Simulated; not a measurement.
All-electron atom: Mc XXV in [Xe] 4f14 5d(3/2: 4, 5/2: 5) 5f(5/2: 6, 7/2: 6) 6s2 (not the ground configuration).

Method: Dirac Kohn-Sham, PBE, spin-unpolarised, spherical densities, finite nucleus; Fermi nuclear charge, rms radius 6.1 fm (estimated from 0.836 A^(1/3) + 0.57 fm); computed with a radial shooting solver on a logarithmic mesh with Libxc functionals.

Energy parts (eV):
total: -1381213.53
kinetic: 2038710.54
electron-nucleus: -3835017.38
Hartree: 434680.51
exchange-correlation: -19587.21

Orbitals (lengths in bohr, moments of r in powers of bohr):
| orbital | occ. | eigenvalue (eV) | <r> | <1/r> | <r^2> |
|---|---|---|---|---|---|
| 1s1/2 | 2 | -206468.4 | 0.009320 | 199.5 | 0.0001280 |
| 2s1/2 | 2 | -42969.41 | 0.03817 | 54.06 | 0.001805 |
| 2p1/2 | 2 | -42028.82 | 0.02927 | 55.28 | 0.001140 |
| 2p3/2 | 4 | -29378.04 | 0.04324 | 29.69 | 0.002287 |
| 3s1/2 | 2 | -11997.35 | 0.1017 | 18.76 | 0.01202 |
| 3p1/2 | 2 | -11507.12 | 0.09354 | 18.95 | 0.01040 |
| 3p3/2 | 4 | -8432.344 | 0.1184 | 12.15 | 0.01637 |
| 3d3/2 | 4 | -7635.952 | 0.1007 | 12.05 | 0.01193 |
| 3d5/2 | 6 | -7129.427 | 0.1074 | 11.10 | 0.01343 |
| 4s1/2 | 2 | -3867.011 | 0.2181 | 7.943 | 0.05396 |
| 4p1/2 | 2 | -3619.859 | 0.2130 | 7.911 | 0.05196 |
| 4p3/2 | 4 | -2733.589 | 0.2578 | 5.609 | 0.07561 |
| 4d3/2 | 4 | -2343.661 | 0.2488 | 5.443 | 0.07131 |
| 4d5/2 | 6 | -2204.658 | 0.2604 | 5.104 | 0.07788 |
| 4f5/2 | 6 | -1694.410 | 0.2391 | 4.897 | 0.06585 |
| 4f7/2 | 8 | -1653.025 | 0.2445 | 4.771 | 0.06869 |
| 5s1/2 | 2 | -1423.051 | 0.4268 | 3.701 | 0.2039 |
| 5p1/2 | 2 | -1309.309 | 0.4313 | 3.618 | 0.2092 |
| 5p3/2 | 4 | -1043.738 | 0.5130 | 2.741 | 0.2949 |
| 5d3/2 | 4 | -874.5761 | 0.5333 | 2.562 | 0.3211 |
| 5d5/2 | 5 | -836.2278 | 0.5550 | 2.430 | 0.3473 |
| 6s1/2 | 2 | -661.4018 | 0.7910 | 1.852 | 0.6936 |
| 5f5/2 | 6 | -630.5465 | 0.5976 | 2.156 | 0.4072 |
| 5f7/2 | 6 | -621.0379 | 0.6079 | 2.112 | 0.4210 |

The highest occupied level is 5f7/2 at -621.04 eV. The density falls to 0.001 e/bohr^3 at r = 1.66 bohr.

The run behind this took 0.23 s (wall time) on one thread (processor not recorded).
